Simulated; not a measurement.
At+, configuration [Hg] 6p4. All-electron calculation, Dirac Kohn-Sham, PBEsol, spin-unpolarised, spherical densities, finite nucleus; open shells are shared between the two j in proportion to 2j + 1; Fermi nuclear charge, rms radius 5.5391 fm. Program: a radial shooting solver on a logarithmic mesh with Libxc functionals.

X-ray form factor f0, the Fourier transform of the density (f0(0) = 84):

sin(theta)/lambda (1/angstrom),f0 (electrons)
0.05,82.863
0.1,79.856
0.15,75.856
0.2,71.623
0.25,67.552
0.3,63.757
0.4,56.952
0.5,51.049
0.6,45.981
0.8,37.965
1,31.853
1.25,25.824
1.5,21.276
2,15.940

Time and hardware: the calculation behind this took 0.23 s (wall time) on one thread (processor not recorded).
